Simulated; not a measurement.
One change: `CC(C)[NH][Al]([F])[F]` becomes `CC(C)[NH][GaH][F]`.

PBE0-D4/def2-TZVP geometries, multiplicity 1. Each molecule was computed in one conformer, which needn't be the lowest.

Scalar relativity is left out up to krypton.

```json
{"property": "HOMO energy (ωB97M-V/def2-TZVPP) / eV", "`CC(C)[NH][Al]([F])[F]`": "-9.58"}
{"property": "HOMO–LUMO gap (PBE0/def2-TZVPP) / eV", "`CC(C)[NH][Al]([F])[F]`": "6.72"}
{"property": "HOMO–LUMO gap (B3LYP/def2-TZVPP) / eV", "`CC(C)[NH][Al]([F])[F]`": "6.17"}
{"property": "HOMO energy (PBE0/def2-TZVPP) / eV", "`CC(C)[NH][Al]([F])[F]`": "-7.24"}
{"property": "size of the dipole moment (PBE/def2-TZVPP) / D", "`CC(C)[NH][Al]([F])[F]`": "2.76"}
{"property": "HOMO–LUMO gap (PBE/def2-TZVPP) / eV", "`CC(C)[NH][Al]([F])[F]`": "4.52"}
```

Problem. What does the change do to each property? (An estimate is asked.)

Solution. The calculation gave: 
```tsv
property	`CC(C)[NH][GaH][F]`	shift
HOMO energy (ωB97M-V/def2-TZVPP) / eV	-9.33	0.25
HOMO–LUMO gap (PBE0/def2-TZVPP) / eV	6.52	-0.20
HOMO–LUMO gap (B3LYP/def2-TZVPP) / eV	6.04	-0.13
HOMO energy (PBE0/def2-TZVPP) / eV	-7.00	0.24
size of the dipole moment (PBE/def2-TZVPP) / D	3.00	0.24
HOMO–LUMO gap (PBE/def2-TZVPP) / eV	4.48	-0.04
```

Dipoles are sizes alone; their direction can turn.

B3LYP here is the variant with VWN-RPA as its local correlation; programs differ in this.

Positive LUMOs are unbound, so they and the gaps depend on the basis.

Wall times of runs on species here (15 atoms): wB97M-V/def2-TZVPP single point (2 runs), 4.5 to 8 s each; PBE0-D4/def2-TZVPP single point (2 runs), 2.7 to 12 s each; PBE0-D4/def2-TZVP relaxation (2 runs), 27 to 41 s each. They ran on one NVIDIA H100 GPU, with 2 threads of AMD EPYC 7R13. The hosts and some GPUs were shared, and the program was a development build.
